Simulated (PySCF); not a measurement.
## Inner-shell spinors of the heavy atoms in `[CH3][Sn]([CH3])([CH3])[Cl]`, C3H9ClSn

Atoms are numbered as in `[CH3:1][Sn:2]([CH3:3])([CH3:4])[Cl:5]` (H(Xn): hydrogen on atom n).

Calculated values (PySCF integrals, density fitting): core levels, PBE/pcSseg-1 (x2c-TZVPall-2c with s functions decontracted on Sn), no solvent, Gaussian nuclear model, PBE0-D3(BJ)/def2-SVP geometry.

Spinor energies are not binding energies: they lack relaxation and carry the functional's self-interaction error, while the splittings of deep shells compare well with spectra.

Question: List the spinor energies −ε of Sn2 between 25 eV and 9 keV with their spin–orbit splittings (spin–orbit X2C-1e with SNSO screening).

Answer: 
```csv
shell,−ε (eV),splitting (eV)
2s,4371.4,
2p1/2,4082.5,229.18
2p3/2,3853.3,
3s,843.4,
3p1/2,726.3,41.97
3p3/2,684.3,
3d3/2,477.4,8.51
3d5/2,468.9,
4s,133.51,
4p1/2,94.64,7.56
4p3/2,87.08,
4d3/2,26.36,1.02
4d5/2,25.34,
```

Timing: the PySCF run behind this (14 atoms in its input) took 70 s of wall time on one thread of Intel Xeon Platinum 8488C, with a peak memory of 0.98 GiB. The host was shared with other jobs.
